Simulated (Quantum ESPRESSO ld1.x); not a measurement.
Input file for ld1.x (Quantum ESPRESSO 7.5):

```
 &input
    zed=90.0,
    iswitch=1,
    rel=1,
    lsd=1,
    dft='SLA-VWN',
    config='[Kr] 4d10 4f14 5s2',
    verbosity='high',
    prefix='ld1',
    max_out_wfc=37,
    file_charge='ld1.rho',
 /
```

Command: `OMP_NUM_THREADS=1 ld1.x < ld1.in > ld1.out`

Output:

```
     Program LD1 v.7.5 starts

     --------------------------- All-electron run ----------------------------

     scalar relativistic calculation

     atomic number is 90.00
     dft =SLA-VWN   lsd =1 sic =0 latt =0  beta=0.20 tr2=1.0E-14
     Exchange-correlation= SLA-VWN
                           (   1   2   0   0   0   0   0)
     mesh =2139 r(mesh) =  99.90206 a.u. xmin = -8.00 dx = 0.00800
     1 Ry =  13.60569312 eV, c = 137.03599908

     n l     nl                  e(Ry)          e(Ha)          e(eV)
     1 0     1S 1( 1.00)   -8140.697947223   -4070.348973612-110759.8380769
     2 0     2S 1( 1.00)   -1555.295832437    -777.647916218 -21160.8778116
     2 1     2P 1( 3.00)   -1310.681279849    -655.340639925 -17832.7272757
     3 0     3S 1( 1.00)    -430.340516556    -215.170258278  -5855.0810066
     3 1     3P 1( 3.00)    -362.028635896    -181.014317948  -4925.6505217
     4 0     4S 1( 1.00)    -147.350036309     -73.675018155  -2004.7993757
     4 1     4P 1( 3.00)    -124.791973053     -62.395986526  -1697.8812896
     3 2     3D 1( 5.00)    -301.036784866    -150.518392433  -4095.8141136
     4 2     4D 1( 5.00)    -101.541476939     -50.770738469  -1381.5421745
     4 3     4F 1( 7.00)     -76.732302370     -38.366151185  -1043.9961587
     5 0     5S 1( 1.00)     -68.878245338     -34.439122669   -937.1362689
     1 0     1S 2( 1.00)   -8140.697947223   -4070.348973612-110759.8380769
     2 0     2S 2( 1.00)   -1555.295832437    -777.647916218 -21160.8778116
     2 1     2P 2( 3.00)   -1310.681279849    -655.340639925 -17832.7272757
     3 0     3S 2( 1.00)    -430.340516556    -215.170258278  -5855.0810066
     3 1     3P 2( 3.00)    -362.028635896    -181.014317948  -4925.6505217
     4 0     4S 2( 1.00)    -147.350036309     -73.675018155  -2004.7993757
     4 1     4P 2( 3.00)    -124.791973053     -62.395986526  -1697.8812896
     3 2     3D 2( 5.00)    -301.036784866    -150.518392433  -4095.8141136
     4 2     4D 2( 5.00)    -101.541476939     -50.770738469  -1381.5421745
     4 3     4F 2( 7.00)     -76.732302370     -38.366151185  -1043.9961587
     5 0     5S 2( 1.00)     -68.878245338     -34.439122669   -937.1362689

     final scf error:  5.5E-15 reached in  25 iterations

     Etot =  -52193.929836 Ry,  -26096.964918 Ha, -710134.592228 eV
     Total magnetization:    0.00 Bohr mag.

     Ekin =   60993.668376 Ry,   30496.834188 Ha,  829861.134367 eV
     Encl = -128259.480980 Ry,  -64129.740490 Ha,-1745059.138323 eV
     Eh   =   15893.925066 Ry,    7946.962533 Ha,  216247.866962 eV
     Exc  =    -822.042298 Ry,    -411.021149 Ha,  -11184.455235 eV

     normalization and overlap integrals

     s(1S/1S) =  1.000000  <r> =   0.0141  <r2> =    0.0003  r(max) =   0.0085
     s(1S/2S) = -0.051287
     s(1S/3S) = -0.022467
     s(1S/4S) = -0.011457
     s(1S/5S) = -0.006309
     s(2S/2S) =  1.000000  <r> =   0.0592  <r2> =    0.0042  r(max) =   0.0500
     s(2S/3S) = -0.014747
     s(2S/4S) = -0.007149
     s(2S/5S) = -0.003888
     s(2P/2P) =  1.000000  <r> =   0.0549  <r2> =    0.0037  r(max) =   0.0423
     s(2P/3P) = -0.011184
     s(2P/4P) = -0.005180
     s(3S/3S) =  1.000000  <r> =   0.1526  <r2> =    0.0267  r(max) =   0.1414
     s(3S/4S) = -0.005304
     s(3S/5S) = -0.002766
     s(3P/3P) =  1.000000  <r> =   0.1563  <r2> =    0.0283  r(max) =   0.1437
     s(3P/4P) = -0.004386
     s(4S/4S) =  1.000000  <r> =   0.3293  <r2> =    0.1223  r(max) =   0.3148
     s(4S/5S) = -0.002023
     s(4P/4P) =  1.000000  <r> =   0.3527  <r2> =    0.1410  r(max) =   0.3329
     s(3D/3D) =  1.000000  <r> =   0.1419  <r2> =    0.0235  r(max) =   0.1167
     s(3D/4D) = -0.003245
     s(4D/4D) =  1.000000  <r> =   0.3637  <r2> =    0.1518  r(max) =   0.3356
     s(4F/4F) =  1.000000  <r> =   0.3557  <r2> =    0.1468  r(max) =   0.2906
     s(5S/5S) =  1.000000  <r> =   0.6393  <r2> =    0.4548  r(max) =   0.6314
     s(1S/1S) =  1.000000  <r> =   0.0141  <r2> =    0.0003  r(max) =   0.0085
     s(1S/2S) = -0.051287
     s(1S/3S) = -0.022467
     s(1S/4S) = -0.011457
     s(1S/5S) = -0.006309
     s(2S/2S) =  1.000000  <r> =   0.0592  <r2> =    0.0042  r(max) =   0.0500
     s(2S/3S) = -0.014747
     s(2S/4S) = -0.007149
     s(2S/5S) = -0.003888
     s(2P/2P) =  1.000000  <r> =   0.0549  <r2> =    0.0037  r(max) =   0.0423
     s(2P/3P) = -0.011184
     s(2P/4P) = -0.005180
     s(3S/3S) =  1.000000  <r> =   0.1526  <r2> =    0.0267  r(max) =   0.1414
     s(3S/4S) = -0.005304
     s(3S/5S) = -0.002766
     s(3P/3P) =  1.000000  <r> =   0.1563  <r2> =    0.0283  r(max) =   0.1437
     s(3P/4P) = -0.004386
     s(4S/4S) =  1.000000  <r> =   0.3293  <r2> =    0.1223  r(max) =   0.3148
     s(4S/5S) = -0.002023
     s(4P/4P) =  1.000000  <r> =   0.3527  <r2> =    0.1410  r(max) =   0.3329
     s(3D/3D) =  1.000000  <r> =   0.1419  <r2> =    0.0235  r(max) =   0.1167
     s(3D/4D) = -0.003245
     s(4D/4D) =  1.000000  <r> =   0.3637  <r2> =    0.1518  r(max) =   0.3356
     s(4F/4F) =  1.000000  <r> =   0.3557  <r2> =    0.1468  r(max) =   0.2906
     s(5S/5S) =  1.000000  <r> =   0.6393  <r2> =    0.4548  r(max) =   0.6314

     ------------------------ End of All-electron run ------------------------
```

Run on one thread of a shared host, so times are rough (Intel(R) Xeon(R) Processor @ 2.60GHz): 0.64 s of CPU time, 1.1 s wall, 25 iterations on 2139 mesh points.
